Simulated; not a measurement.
Polarisability of neutral einsteinium, [Rn] 5f11 7s2, at imaginary frequency. Method: scalar-relativistic Kohn-Sham, LDA (Slater exchange, VWN5 correlation), spin-unpolarised, spherical densities, finite nucleus; Fermi nuclear charge, rms radius 5.85 fm (estimated from 0.836 A^(1/3) + 0.57 fm); computed with a radial shooting solver on a logarithmic mesh with Libxc functionals. Response by self-consistent Sternheimer equations with the Hartree and adiabatic LDA kernel, the relativistic mass of each level held fixed and spin-orbit coupling left out.

w (hartree),alpha1(iw) (bohr^3)
0.00266,113.2
0.0143,112.2
0.0360,106.8
0.0697,92.76
0.118,70.58
0.186,47.65
0.280,30.19
0.413,18.99
0.605,12.22
0.892,7.970
1.35,5.064
2.12,2.958
3.59,1.479
6.94,0.5590
17.5,0.1232

Static values: alpha1 = 113.3 bohr^3 (16.78 angstrom^3; uncoupled 204.9). C6 = 1591, triple-dipole C9 = 126400 atomic units. One-pole (London) frequency 4 C6 / (3 alpha1^2) = 0.165 hartree, against 0.154 for minus the highest occupied eigenvalue. Recommended static value: 118 bohr^3 (Schwerdtfeger and Nagle, 2023 table).

Beside tabulated values, note that spin-unpolarised runs miss the spin-polarisation part of the exchange energy of open shells.

Run time: the calculation behind this took 1.1 s on one thread (processor not recorded).
